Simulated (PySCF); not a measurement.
# Löwdin shares of the frontier orbitals

Species: [RuCp(CO)2(H2O)]+, C7H7O3Ru (charge +1 and singlet state).
Geometry (PBE0-D3(BJ)/def2-SVP, Å), atoms numbered from 1 in this order:
```xyz
18
C7H7O3Ru angstrom
Ru     0.075    0.074   -0.480
C     -1.180   -0.140    1.363
C     -0.536    1.116    1.394
C      0.884    0.896    1.360
C      1.096   -0.525    1.410
C     -0.163   -1.163    1.373
H     -2.257   -0.309    1.355
H     -1.028    2.090    1.405
H      1.654    1.664    1.415
H      2.067   -1.022    1.435
H     -0.338   -2.238    1.374
C      1.632   -0.270   -1.497
O      2.613   -0.454   -2.043
C     -0.265    1.621   -1.513
O     -0.446    2.596   -2.070
O     -1.194   -1.207   -1.709
H     -0.790   -1.907   -2.238
H     -1.881   -0.806   -2.257
```

The calculation used TDDFT CAM-B3LYP/def2-SVPD, vertical, gas phase, core orbitals frozen in the response, def2 core potentials past Kr in PySCF. Spin–orbit coupling is left out.

Frontier orbitals with the atoms that hold most of them (Löwdin shares over 4%, at most four atoms; ? is withheld):

```tsv
orbital	ε (eV)	atoms
LUMO+2	-3.58	Ru1 34%, C14 9%, C12 9%, O15 8%
LUMO+1	-4.00	Ru1 36%, C14 11%, C12 11%, C5 9%
LUMO	-5.20	Ru1 41%, O16 11%, C14 6%, C12 6%
HOMO	-12.84	?
HOMO-1	-13.34	?
HOMO-2	-13.58	Ru1 60%, O16 7%, C6 5%, C2 4%
HOMO-3	-14.51	Ru1 42%, C4 11%, C2 11%, C6 10%
```

Question: Which atoms hold the HOMO, and with what shares?

Answer: Ru1 (bonded to 7 C and O) 52%; C2 (bonded to 2 C, Ru and H) 8%; C6 (bonded to 2 C, Ru and H) 8%; C5 (bonded to 2 C, Ru and H) 6%. By element: ruthenium 52%, carbon 22% or more.

Question: Which atoms hold the HOMO-1, and with what shares?

Answer: Ru1 (bonded to 7 C and O) 55%; C4 (bonded to 2 C, Ru and H) 11%; O15 (bonded to C) 5%; C14 (bonded to O and Ru) 5%. By element: ruthenium 55%, carbon 16% or more, oxygen 5% or more.

Question: The HOMO–LUMO gap is 7.64 eV. Where does the response calculation put the lowest singlet, and from which orbitals?

Answer: S1 is at 3.39 eV (f = 0.0070), 4.25 eV below the gap, made of HOMO→LUMO (82%). 

Question: Give energy, strength and leading configuration of S1 and S4, and follow the Löwdin shares of the leading atoms from the occupied to the empty orbital.

Answer: 
- S1 (3.39 eV, f 0.0070), HOMO→LUMO (82%): Ru1 52% → 41%, C2 8% → at most 7%, O16 at most 6% → 11%; the Löwdin share of ruthenium is 52% in HOMO and 41% in LUMO
- S4 (4.63 eV, f 0.012), HOMO→LUMO+1 (78%): Ru1 52% → 36%, C2 8% → at most 9%, C14 at most 6% → 11%; the Löwdin share of ruthenium is 52% in HOMO and 36% in LUMO+1

Cost: the TDDFT CAM-B3LYP/def2-SVPD run behind this (18 atoms in its input) needed 4.2 min (wall time) on one thread of Arm Neoverse V2, with a peak memory of 1.8 GiB. The host was shared with other jobs, which can slow a run.
